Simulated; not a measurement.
Ideal-gas functions of AlGeH4NO, SMILES `[OH][GeH]1[NH][AlH]1` at 400 K and 1 bar, from a frequency run at PBE0-D4/def2-TZVP.

Molar mass 133.63 g/mol, point group C1 (symmetry number 1), electronic degeneracy 1, moments of inertia 53.69, 212.433, 214.805 u Å². Harmonic wavenumbers (cm⁻¹, unscaled): 151, 194, 276, 359, 403, 430, 580, 613, 616, 684, 741, 857, 920, 941, 1938, 2120, 3609, 3896.

Use S(trans) = R[1.5 ln M + 2.5 ln T − 1.1517]; rotational temperatures θ = 24.2544 K / I; S(rot) = R[ln(√π/σ · √(T³/θAθBθC)) + 1.5]; for each mode x = 1.438777 ν̃/T, S = R[x/(eˣ − 1) − ln(1 − e⁻ˣ)] and H = RT x/(eˣ − 1); 1 cm⁻¹ = 0.0119627 kJ/mol; R = 8.31446 J/(mol·K).

**Question.** By hand: the entropy, in J/(mol·K).

**Answer.** Translation 176.0. Rotation: θ = 0.4517, 0.1142, 0.1129 K, giving 113.3. Vibration, mode by mode: 13.49, 11.47, 8.71, 6.74, 5.92, 5.47, 3.56, 3.24, 3.22, 2.65, 2.26, 1.62, 1.35, 1.27, 0.06, 0.04, 0.00, 0.00, in all 71.1. Electronic 0.0. Sum 360.4 J/(mol·K).

**Question.** By hand: H − E and G − E in kJ/mol, counted from the electronic energy.

**Answer.** Zero-point energy ½ × 19328 × 0.0119627 = 115.6; thermal vibration 16.8; translation, rotation and pV give 4 RT = 13.3. H − E = 145.7 kJ/mol, and G − E = 145.7 − 400 × 360.4/1000 = 1.5 kJ/mol.

Vibration gives 20 % of the entropy. The sum counts one conformer and one mirror image; others add a mixing term.

Wall times of runs on this molecule (8 atoms): PBE0-D4/def2-TZVP relaxation, 34 s; PBE0-D4/def2-TZVP vibrational analysis, 2.4 min. They ran on 2 threads of Arm Neoverse V2. The hosts were shared, and the program was a development build.
